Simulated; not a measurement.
The numbers below are computed, except where a source is named.
Species: the seaborgium ion Sg2+. Configuration: [Hg] 5f14 6p5 6d3 7s1 6f1 (not the ground configuration). Code: a radial shooting solver on a logarithmic mesh with Libxc functionals. Model: scalar-relativistic Kohn-Sham, r2SCAN, spin-polarised, spherical densities, finite nucleus; open shells are filled with parallel spins first (spin-orbit coupling, left out, can overturn this in heavy ions); meta-GGA in the generalised Kohn-Sham scheme; Fermi nuclear charge, rms radius 5.97 fm (estimated from 0.836 A^(1/3) + 0.57 fm).

Local quantities along the radius. ELF = 1/(1 + alpha^2) is the electron localisation function; alpha = (tau - tau_W)/tau_unif compares the Pauli kinetic energy density with that of the uniform gas (summed over spins); s = |grad rho|/(2 (3 pi^2)^(1/3) rho^(4/3)) is the reduced gradient; -r V(r) is the screened charge that the Kohn-Sham potential of spin up presents (atomic units). tau is taken from the large components.

r (bohr)	ELF	alpha	s	-r V(r)
0.001279	0.999	0.02272	0.8680	105.0
0.001513	0.999	0.02636	0.8197	104.8
0.00179	0.999	0.03110	0.7808	104.6
0.002117	0.999	0.03740	0.7507	104.3
0.002484	0.998	0.04551	0.7302	104.0
0.002939	0.997	0.05733	0.7168	103.7
0.003476	0.995	0.07432	0.7117	103.2
0.004112	0.990	0.09951	0.7148	102.7
0.004826	0.982	0.1358	0.7249	102.2
0.005709	0.963	0.1951	0.7417	101.5
0.006753	0.922	0.2904	0.7617	100.8
0.007988	0.835	0.4437	0.7774	99.94
0.009374	0.692	0.6665	0.7754	98.95
0.01109	0.509	0.9812	0.7345	97.73
0.01312	0.375	1.292	0.6360	96.42
0.01552	0.335	1.409	0.4922	95.00
0.01821	0.389	1.254	0.3645	93.40
0.02154	0.522	0.9578	0.2921	91.59
0.02548	0.663	0.7135	0.2904	89.53
0.03014	0.742	0.5893	0.3365	87.20
0.03537	0.743	0.5884	0.4012	84.71
0.04185	0.651	0.7327	0.4636	81.82
0.0495	0.475	1.051	0.4709	78.59
0.05856	0.353	1.354	0.3714	75.09
0.06872	0.392	1.246	0.2377	71.59
0.08129	0.560	0.8866	0.1957	67.77
0.09616	0.686	0.6763	0.2608	63.59
0.1137	0.669	0.7041	0.3672	59.11
0.1335	0.498	1.003	0.4294	54.59
0.1579	0.333	1.415	0.3329	49.67
0.1868	0.419	1.177	0.1721	45.05
0.221	0.634	0.7604	0.1889	40.38
0.2593	0.709	0.6404	0.3145	35.94
0.3067	0.608	0.8027	0.4741	31.34
0.3628	0.357	1.341	0.5244	26.97
0.4292	0.308	1.500	0.3130	22.92
0.5037	0.524	0.9529	0.2076	19.71
0.5958	0.648	0.7371	0.2898	16.33
0.7048	0.600	0.8163	0.4032	13.20
0.8338	0.501	0.9974	0.4805	10.60
0.9785	0.455	1.095	0.5190	8.664
1.157	0.468	1.066	0.5715	7.108
1.369	0.481	1.039	0.6721	5.932
1.62	0.451	1.103	0.8055	5.053
1.901	0.413	1.192	0.9332	4.427
2.248	0.390	1.252	1.079	3.925
2.66	0.325	1.441	1.303	3.461
3.146	0.160	2.291	1.594	3.044
3.692	0.049	4.402	1.688	2.873
4.368	0.022	6.626	1.449	2.747
5.167	0.019	7.152	1.384	2.657
6.112	0.016	7.757	1.794	2.590
7.172	0.010	9.774	2.677	2.520
8.484	0.004	15.36	4.476	2.417
10.04	0.001	31.02	8.251	2.288
11.87	0.000	83.73	17.10	2.164
13.93	0.000	292.2	39.07	2.076

On this mesh the ELF has minima near r = 0.016, 0.059, 0.16, 0.43 bohr, which separate the shells, and maxima near 0.035 (0.74), 0.096 (0.69), 0.26 (0.71), 0.60 (0.65), 1.4 (0.48).

Cost: the run behind this took 0.35 s on one thread (processor not recorded).
